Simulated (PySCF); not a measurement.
Two species compared at the same levels of theory.

First species: C6H13NSi2.
Atom-mapped SMILES: `[CH3:1][SiH2:2][CH2:3][SiH2:4]/[CH:5]=[CH:6]\[CH2:7][C:8]#[N:9]` (hydrogens: H10, H11, H12 on C1; H13, H14 on Si2; H15, H16 on C3; H17, H18 on Si4; H19 on C5; H20 on C6; H21, H22 on C7)

Second species: C5H12OSi2.
SMILES: `C[SiH2][C@@H]1CC(=O)[C@@H]1[SiH3]`

Levels: PBE0/pcSseg-1 for dipole moment, HOMO energy, LUMO energy and HOMO–LUMO gap; GFN2-xTB for rotational constant A and rotational constant C. Geometries: GFN2-xTB. Each structure is a single optimised conformer of the isolated species, non-relativistic unless stated. Electronic properties by PySCF.

Dipoles, sizes and rotational constants follow the conformer. The torsions of the flexible species, by atom-mapped SMILES:
- `[CH3:1][SiH2:2][CH2:3][SiH2:4]/[CH:5]=[CH:6]\[CH2:7][C:8]#[N:9]`: C1–Si2–C3–Si4 174°, Si2–C3–Si4–C5 180°, C3–Si4–C5–C6 -72°, C5–C6–C7–C8 95°
- `[CH3:1][SiH2:2][C@@H:3]1[CH2:4][C:5](=[O:6])[C@@H:7]1[SiH3:8]`: C1–Si2–C3–C4 -67°

Values for the first species:

```
Dipole moment         : 2.60 D
HOMO energy           : -7.98 eV
LUMO energy           : -0.91 eV
HOMO–LUMO gap         : 7.07 eV
Rotational constant A : 1.546 GHz
Rotational constant C : 0.461 GHz
```

(1) Estimate the same properties for the second species, and the change in each.

## Answers

(1) 
| property | first | second | second less first |
| --- | --- | --- | --- |
| dipole moment | 2.60 D | 2.99 D | +0.39 D |
| HOMO energy | -7.98 eV | -7.17 eV | +0.81 eV |
| LUMO energy | -0.91 eV | -0.68 eV | +0.23 eV |
| HOMO–LUMO gap | 7.07 eV | 6.49 eV | -0.58 eV |
| rotational constant A | 1.546 GHz | 2.131 GHz | +0.585 GHz |
| rotational constant C | 0.461 GHz | 0.701 GHz | +0.240 GHz |

On the first: The dipole matches unit charges of opposite sign 0.54 Å apart (1 e·Å = 4.8032 D). A dipole of 2.60 D is allowed in C1, and pure rotational transitions are dipole-allowed.

On the second: In atomic units the dipole is 1.18 e·bohr (1 au = 2.5417 D).

Time and hardware: of two timed runs behind this (PBE0/pcSseg-1 NMR shielding; inputs of 20 to 22 atoms), the shorter took 39 s of wall time and the longer 66 s, on one thread of AMD EPYC 9B45 or Arm Neoverse N1. The hosts were shared, so the times are rough.
